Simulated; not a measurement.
The polonium ion Po10+ is in [Xe] 4f14 5d6. Calculated with a radial shooting solver on a logarithmic mesh with Libxc functionals: scalar-relativistic Kohn-Sham, LDA (Slater exchange, Perdew-Wang correlation), spin-polarised, spherical densities, finite nucleus; Fermi nuclear charge, rms radius of each element as measured or else 0.836 A^(1/3) + 0.57 fm. Open shells are filled with parallel spins first. One electron is removed from 4f, 5p, 5d, 5s in turn, with full relaxation. Which removal costs least, and what does each cost?

Answer. 5d 187.96 eV; 5p 268.59 eV; 5s 338.16 eV; 4f 353.61 eV. The 5d electron leaves first.

Timing: 5 timed runs behind this took 0.33 to 0.34 s of wall time each (median 0.34 s), on one thread (processor not recorded).
